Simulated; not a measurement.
C₂H₆AlBr⁺, that is AlMe2Br with one electron fewer. Total charge 1; doublet. Geometry PBE0-D4/def2-SVP, that of the neutral singlet; atoms count from 1.

Cartesian coordinates in Å:
```
Al 0.278 0.284 -0.474
C -0.599 1.397 0.862
H -0.100 1.291 1.841
H -1.646 1.084 1.010
H -0.595 2.465 0.596
C 0.342 -1.661 -0.420
H -0.671 -2.083 -0.546
H 0.709 -2.018 0.557
H 0.983 -2.089 -1.206
Br 1.298 1.330 -2.221
```

Problem. Estimate the Mulliken populations from the PBE0/def2-TZVP orbitals of the program.

Solution. 
```csv
atom,charge (e),spin (α − β)
Al1,0.62,0.03
C2,-0.49,0.28
H3,0.21,0.00
H4,0.21,0.00
H5,0.21,0.00
C6,-0.49,0.28
H7,0.21,0.00
H8,0.21,0.00
H9,0.21,0.00
Br10,0.08,0.39
```
Mulliken values and Mayer orders depend strongly on the basis.

Problem. Where does the spin sit?

Solution. Summed by element: Al 0.03, C 0.56, H 0.02, Br 0.39, of 1 unpaired in all. Largest on single atoms: Br10 0.39, C2 0.28, C6 0.28.

Problem. And the Mayer bond orders between bonded heavy atoms (over 0.3)?

Solution. Al1–C2 0.91 (1.95 Å); Al1–C6 0.91 (1.95 Å); Al1–Br10 1.20 (2.28 Å).
